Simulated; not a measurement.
**One elementary step**

Start structure (InH₃Cl₂O, singlet), relaxed at PBE0-D4/def2-TZVP:

| atom | x (Å) | y (Å) | z (Å) |
| --- | --- | --- | --- |
| In1 | -0.9888 | -0.2750 | 0.1963 |
| H2 | -0.9755 | -1.8405 | 0.8602 |
| Cl3 | -0.8585 | 0.0803 | -2.1330 |
| Cl4 | -1.8338 | 1.5986 | 1.2798 |
| H5 | 1.9566 | -0.3566 | 0.4049 |
| O6 | 1.2850 | 0.2890 | 0.1630 |
| H7 | 1.4152 | 0.5043 | -0.7714 |

The step: InHCl₂ ([Cl][InH][Cl]) + H₂O → InHCl₂O ([OH][In]([Cl])[Cl]) + H₂; bonds formed: H2–H5; dative contacts that become bonds: In1–O6; bonds broken: In1–H2, H5–O6. Basis: def2-TZVPP and def2-QZVPP; cores frozen in the correlated methods. Filled d shells of the heavier atoms are correlated. Core potentials replace the inner electrons of the atoms past krypton. The def2 sets are not built for correlating such inner shells, so the correlated values are less sure here. Extrapolation: Hartree–Fock as exp(−7.88 √X), correlation as X^−2.97. Energies below are by CCSD(T) at an estimated basis limit (MP2 extrapolated from triple and quadruple zeta, plus CCSD(T) − MP2 in triple zeta).

(1) What are the electronic barrier and the energy of the step, from the start structure to the end structure? (Judge from chemistry; the value comes from the calculation.)

T1 diagnostic: at most 0.014.

Results:

(1) By the calculation: Barrier 155.5 kJ/mol; step energy 66.8 kJ/mol (uphill); reverse barrier, their difference, 88.8 kJ/mol. Barrier and step energy count from the start structure, the reverse barrier from the end structure.

The saddle point: One imaginary mode of 1233i cm⁻¹.
```json
{"pair": "In1–O6", "start (Å)": "2.34", "saddle (Å)": "2.10", "end (Å)": "1.96"}
{"pair": "H2–H5", "start (Å)": "3.32", "saddle (Å)": "0.97", "end (Å)": "0.75"}
{"pair": "In1–H2", "start (Å)": "1.70", "saddle (Å)": "2.02", "end (Å)": "2.73"}
{"pair": "H5–O6", "start (Å)": "0.96", "saddle (Å)": "1.34", "end (Å)": "2.99"}
```

Zero-point energy (harmonic, PBE0-D4): ZPE is 86.6 kJ/mol at the start and 75.2 kJ/mol at the saddle, so the barrier goes from 155.5 to 144.2 kJ/mol.

First-order rate constant out of the start structure at 698 K by transition-state theory, with harmonic vibrational free energies alone and no tunnelling: ΔA‡ = 156.2 kJ/mol, so k = (kB T/h) exp(−ΔA‡/kB T) ≈ 10^1 s⁻¹ (an order of magnitude at best: rotation, the number of equivalent paths and anharmonicity are left out).

The step is the kind of ligand exchange by which a precursor binds to a hydroxyl group, or is hydrolysed, in atomic layer deposition of oxides.

Labels in which every atom is bracketed show which atoms are joined, not bond orders.

For scale, one of the runs: CCSD(T)/def2-TZVPP, 207 basis functions, launched by `dft run in.yaml --threads 4 --pin off --events-out ev --progress --plain --max-ram 9574MiB`. The run took 79 s on 4 CPU threads of an Arm Neoverse V2 (shared host), with 2.9 GiB of host memory at its peak.
